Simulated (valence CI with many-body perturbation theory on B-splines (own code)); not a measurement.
## Rn73+: E2, M1 decay

Calculated by relativistic CI+MBPT: three valence electrons over a frozen Dirac-Fock core [Ne], a basis of 11 s, 11 p, 10 d, 8 f, 5 g, 2 h functions for each j, with the one-electron correlation potential Σ1 (screened to all orders), the two-electron term Σ2, the three-electron term Σ3, Breit, model QED; selected single and double excitations, second order for the rest, scaled by the run's own slope (own B-spline code, finite nucleus).

No measured spectrum was set against this ion. As an estimate, large intervals hold to a few tenths of a per cent, small ones and those within an open d or f shell to about a per cent.

Lines 1 to 8 of 8 in falling wavelength, among levels below 4775.9 eV, chosen from the decays that carry over 1 % of a level's rate. Wavelengths and rates use the calculated energies. Electric multipoles are in the length gauge, E1 and E2 with the static RPA response of the core. S is in atomic units (e²a₀⁴ for E2 and M2, e²a₀⁶ for E3), for M1 in squared Bohr magnetons. Weak lines are less certain than strong ones. Lines between different terms over intervals too small for the method are left out, as are lines whose strength nearly cancels. The highest levels of a list are the least certain.

Levels are named by their leading jj configuration (3d3/2^4 stands for four electrons in 3d with j = 3/2), which in mixed levels can hold well under half, so a name can repeat and another be missing. Letters in brackets count levels of one name in rising energy.

```json
{"λ vac (Å)": "17.47", "Upper": "(3s 3p3/2 3d5/2) J=9/2", "Lower": "(3s 3p1/2 3d5/2) J=7/2", "Type": "M1", "A (s⁻¹)": "1.85e+09", "S (a.u.)": "3.66e+00"}
{"λ vac (Å)": "17.47", "Upper": "(3s 3p3/2 3d5/2) J=9/2", "Lower": "(3s 3p1/2 3d5/2) J=7/2", "Type": "E2", "A (s⁻¹)": "3.19e+07", "S (a.u.)": "4.64e-04"}
{"λ vac (Å)": "17.34", "Upper": "(3s 3p1/2 3p3/2) J=3/2 [a]", "Lower": "(3s 3p1/2^2) J=1/2", "Type": "M1", "A (s⁻¹)": "1.97e+09", "S (a.u.)": "1.53e+00"}
{"λ vac (Å)": "17.02", "Upper": "(3s 3p3/2 3d5/2) J=9/2", "Lower": "(3s 3p1/2 3d5/2) J=5/2 [a]", "Type": "E2", "A (s⁻¹)": "6.10e+07", "S (a.u.)": "7.78e-04"}
{"λ vac (Å)": "16.46", "Upper": "(3s^2 3p3/2) J=3/2", "Lower": "(3s^2 3p1/2) J=1/2", "Type": "M1", "A (s⁻¹)": "1.90e+09", "S (a.u.)": "1.26e+00"}
{"λ vac (Å)": "16.46", "Upper": "(3s^2 3p3/2) J=3/2", "Lower": "(3s^2 3p1/2) J=1/2", "Type": "E2", "A (s⁻¹)": "1.11e+08", "S (a.u.)": "4.80e-04"}
{"λ vac (Å)": "10.27", "Upper": "(3s 3p1/2 3d3/2) J=5/2", "Lower": "(3s^2 3p1/2) J=1/2", "Type": "E2", "A (s⁻¹)": "6.30e+08", "S (a.u.)": "3.85e-04"}
{"λ vac (Å)": "3.305", "Upper": "(3s^2 4p1/2) J=1/2", "Lower": "(3s^2 3p3/2) J=3/2", "Type": "E2", "A (s⁻¹)": "5.44e+11", "S (a.u.)": "3.83e-04"}
```

A run of the calculation behind this took 37 s of wall time on one thread of AMD EPYC 9B45 (Zen 5). The host was shared with other jobs, which can slow a run.
